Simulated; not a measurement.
Consider the redistribution: `CB1O[SiH2]1` + `C[N]([SiH3])[GeH3]` → `CB1O[SiH]1[GeH3]` + `CN[SiH3]`.

Calculated with an electronic-structure code (gas phase, PBE0-D4/def2-TZVP geometries, no zero-point term in ΔE). CCSD(T)/CBS is the MP2 limit (def2-TZVPP, def2-QZVPP) plus CCSD(T) − MP2 in def2-TZVPP, frozen cores. DFT in def2-TZVPP. B3LYP here is the variant with VWN-RPA as its local correlation; programs differ in this. For Ge outer-core shells are correlated without core-valence functions, which leaves a few kJ/mol of doubt a bond. Scalar relativity is left out up to krypton.

(1) Is it downhill or uphill in electronic energy at CCSD(T)/CBS, and by how much? (Best estimate.)

(2) What do these levels give: PBE0-D4, ωB97X-V, B3LYP, CCSD(T)/def2-TZVPP, MP2/def2-QZVPP, MP2/CBS(def2)? (Estimate.)

Largest T1 diagnostic among the species: 0.015.

Results:

(1) The calculation gave: Downhill: ΔE = -2.5 kcal/mol.

(2) Computed: PBE0-D4 -5.8, ωB97X-V -2.7, B3LYP -5.2, CCSD(T)/def2-TZVPP -1.7, MP2/def2-QZVPP -0.9, MP2/CBS(def2) -1.3 kcal/mol.

From PBE to PBE0 (25 % exact exchange), in def2-TZVPP and without D4, ΔE moves by +1.1 kcal/mol. The D4 term adds +1.5 kcal/mol with B3LYP and +0.8 kcal/mol with PBE0; it sums over pairs of atoms, weighted by their polarisabilities, and B3LYP, whose exchange is more repulsive, gets the larger term.

Wall-clock times of runs on species here (9 to 13 atoms): PBE0-D4/def2-TZVPP single point (4 runs), 2.3 to 20 s each; MP2/def2-QZVPP single point (4 runs), 16 to 84 s each; PBE0-D4/def2-TZVP relaxation (4 runs), 32 s to 3 min each; CCSD(T)/def2-TZVPP single point (4 runs), 49 s to 8.2 min each. They ran on 2 to 4 threads of AMD EPYC or Arm Neoverse V2 (where recorded). Some hosts were shared with other jobs. The program was a development build.
